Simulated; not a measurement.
Results at the PBE0-D4/def2-TZVP geometry: zero-point energy (PBE0-D4/def2-TZVP) 263.3 kJ/mol; HOMO–LUMO gap (ωB97M-V/def2-TZVPP) 11.34 eV; LUMO energy (PBE0/def2-TZVPP) 0.90 eV.

Each molecule was computed in one conformer, which needn't be the lowest.

Q: Which molecule gave them?
A. `COB(N)N`
B. `CSB(F)F`
C. `O=C=NB(N=C=O)N=C=O`
D. `NBOCN`

A: A. The others give `NBOCN`: 264.5, 12.15, 1.17; `O=C=NB(N=C=O)N=C=O`: 122.5, 11.58, -1.92; `CSB(F)F`: 128.7, 11.87, 0.23.

Wall-clock times of runs on species here: PBE0-D4/def2-TZVP vibrational analysis (4 runs), 29 s to 2.2 min each. They ran on 2 to 4 threads of AMD EPYC 7R13 or Arm Neoverse V2 (where recorded), plus one NVIDIA H100 GPU for 2 of the runs. Some shared hosts and GPUs; development build.
